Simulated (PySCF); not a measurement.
# MP2, SCS-MP2 and SOS-MP2 from spin components

System: H₂Al₂F₄, singlet, geometry from GFN2-xTB (such geometries of metal compounds can be far from the true shape). Level: PySCF with MP2/STO-3G. Sums are taken with unrounded values, so a last digit can differ.

Here is a job for PySCF.
```python
from pyscf import gto, scf, mp

mol = gto.Mole()
mol.atom = '''
    Al    1.26899936    0.00390037    0.00215817
    Al   -1.26899936   -0.00390037   -0.00215817
    H    -0.00373604    1.21325691    0.00411433
    F     2.02790463    0.00134015    1.44625611
    F     2.03278201    0.01114068   -1.43935016
    H     0.00373604   -1.21325691   -0.00411433
    F    -2.03278201   -0.01114068    1.43935016
    F    -2.02790463   -0.00134015   -1.44625611
'''
mol.basis = 'sto-3g'
mol.verbose = 4
mol.build()

mf = scf.RHF(mol)
mf.kernel()

pt = mp.MP2(mf, frozen=14)
pt.kernel()
print('E(MP2) = %.10f' % pt.e_tot)
```

It gave an SCF energy of -871.499333 Eh, a same-spin correlation energy of -0.020416 Eh and an opposite-spin one of -0.097770 Eh.

Problem. Work out the MP2, SCS-MP2 (6/5 and 1/3) and SOS-MP2 (1.3 and 0) correlation and total energies.

Solution. MP2: -0.097770 + (-0.020416) = -0.118187 Eh, total -871.617520 Eh, as the program printed. SCS-MP2: 1.2 × (-0.097770) + (-0.020416)/3 = -0.124130 Eh, total -871.623463 Eh. SOS-MP2: 1.3 × (-0.097770) = -0.127101 Eh, total -871.626434 Eh. Opposite spins carry 83 % of the MP2 correlation; same-spin pairs are already kept apart by exchange.
